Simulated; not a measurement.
Ir14+, configuration [Kr] 4d10 4f(5/2: 5, 7/2: 8) 5s2 5p(1/2: 2, 3/2: 0) (not the ground configuration). Method: Dirac Kohn-Sham, PBE, spin-unpolarised, spherical densities, finite nucleus; Fermi nuclear charge, rms radius 5.4032 fm; computed with a radial shooting solver on a logarithmic mesh with Libxc functionals.

Normalised radial functions P(r) = r R(r) (large component), r in bohr:

r	5s1/2	4f7/2	5p1/2
0.001676	0.1214	0.0000	0.0163
0.001905	0.1321	0.0000	0.0188
0.002183	0.1441	0.0000	0.0220
0.002501	0.1565	0.0000	0.0257
0.002865	0.1691	0.0000	0.0302
0.003283	0.1818	0.0000	0.0355
0.003761	0.1941	0.0000	0.0419
0.004274	0.2050	0.0000	0.0489
0.004897	0.2153	0.0000	0.0578
0.00561	0.2236	0.0000	0.0684
0.006428	0.2290	0.0000	0.0808
0.007364	0.2305	0.0000	0.0954
0.00837	0.2274	0.0001	0.1113
0.009589	0.2182	0.0001	0.1307
0.01099	0.2015	0.0001	0.1528
0.01259	0.1761	0.0002	0.1775
0.01442	0.1409	0.0004	0.2046
0.01639	0.0984	0.0007	0.2317
0.01878	0.0431	0.0011	0.2611
0.02151	-0.0217	0.0018	0.2896
0.02465	-0.0936	0.0029	0.3148
0.02824	-0.1688	0.0046	0.3335
0.03209	-0.2373	0.0072	0.3417
0.03677	-0.3002	0.0114	0.3360
0.04212	-0.3438	0.0178	0.3107
0.04826	-0.3579	0.0275	0.2614
0.05529	-0.3330	0.0421	0.1851
0.06335	-0.2627	0.0633	0.0819
0.072	-0.1541	0.0917	-0.0361
0.08249	-0.0009	0.1336	-0.1742
0.0945	0.1739	0.1908	-0.3092
0.1083	0.3420	0.2668	-0.4192
0.124	0.4672	0.3644	-0.4788
0.141	0.5127	0.4773	-0.4678
0.1615	0.4568	0.6187	-0.3702
0.1851	0.2850	0.7781	-0.1849
0.212	0.0178	0.9470	0.0662
0.2429	-0.2921	1.1130	0.3383
0.2761	-0.5542	1.2525	0.5587
0.3163	-0.7223	1.3671	0.6938
0.3624	-0.7134	1.4314	0.6777
0.4151	-0.5049	1.4353	0.4917
0.4756	-0.1280	1.3763	0.1586
0.5406	0.3102	1.2688	-0.2355
0.6193	0.7653	1.1107	-0.6604
0.7096	1.1115	0.9236	-1.0074
0.8129	1.2805	0.7255	-1.2101
0.9314	1.2545	0.5340	-1.2385
1.067	1.0682	0.3643	-1.1072
1.213	0.8114	0.2345	-0.8855
1.389	0.5297	0.1330	-0.6151
1.592	0.2983	0.0671	-0.3716
1.824	0.1425	0.0294	-0.1922
2.089	0.0566	0.0109	-0.0835
2.375	0.0196	0.0036	-0.0319
2.721	0.0051	0.0009	-0.0093
3.117	0.0010	0.0002	-0.0021

5s1/2: eigenvalue -350.75 eV, 4 radial nodes at r = 0.0206, 0.0825, 0.214, 0.494 bohr, <r> = 0.896 bohr, 90 % of the charge inside 1.26 bohr. 4f7/2: eigenvalue -337.13 eV, 0 radial nodes, <r> = 0.507 bohr, 90 % of the charge inside 0.804 bohr. 5p1/2: eigenvalue -312.96 eV, 3 radial nodes at r = 0.0694, 0.205, 0.502 bohr, <r> = 0.939 bohr, 90 % of the charge inside 1.33 bohr.

Timing: the calculation behind this took 0.19 s of wall time on one thread (processor not recorded).
